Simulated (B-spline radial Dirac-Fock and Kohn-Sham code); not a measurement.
Kohn-Sham estimates against Dirac-Fock for the levels of Fr

System: the free francium atom, [Rn] 6d1 (an excited configuration).

The density-functional columns are spherical, spin-unpolarised Dirac-Kohn-Sham results without Breit or QED terms: −ε is minus the orbital energy of the initial state and ΔSCF the difference of two total energies. The reference in the last column comes from relaxed Dirac-Fock hole states (ΔSCF) with Breit and QED corrections and a finite nucleus. All numbers are from a radial finite-basis atomic code, in eV; a selection of levels is shown. For the 1s level of heavy atoms much of the gap between ΔSCF and the reference is the Breit and QED part, -605.4 eV here; for other levels the error of the functional can be larger.

```
     level    LDA −ε  LDA ΔSCF  Dirac-Fock
    K (1s)  101024.9  101727.1    101130.5
   L1 (2s)   18466.5   18598.7     18646.5
L2 (2p1/2)   17791.3   17964.1     17906.7
L3 (2p3/2)   14885.6   15023.8     15031.5
   M1 (3s)    4554.4    4593.4      4660.8
M2 (3p1/2)    4244.3    4286.8      4328.4
M3 (3p3/2)    3585.1    3622.0      3669.8
M4 (3d3/2)    3077.4    3122.2      3138.1
M5 (3d5/2)    2939.9    2982.8      3002.9
   N1 (4s)    1101.0    1118.1      1162.9
N2 (4p1/2)     963.3     980.5      1015.5
N3 (4p3/2)     796.3     812.0       847.5
N4 (4d3/2)     572.3     588.0       609.5
N5 (4d5/2)     541.3     556.5       578.3
N6 (4f5/2)     248.1     263.6       264.9
N7 (4f7/2)     240.5     255.8       257.5
   O1 (5s)     221.2     229.5       243.1
O2 (5p1/2)     170.4     178.4       187.0
O3 (5p3/2)     134.3     141.6       151.4
O4 (5d3/2)     60.85     67.24       67.42
O5 (5d5/2)     55.86     62.07       62.41
   P1 (6s)     28.96     32.93       34.74
P2 (6p1/2)     16.25     19.79       19.05
P3 (6p3/2)     11.62     14.81       14.18
 P4,5 (6d)      0.66      2.20        1.73
```

Values without a named source are computed, but for edge energies of neutral atoms, which are taken from tables.
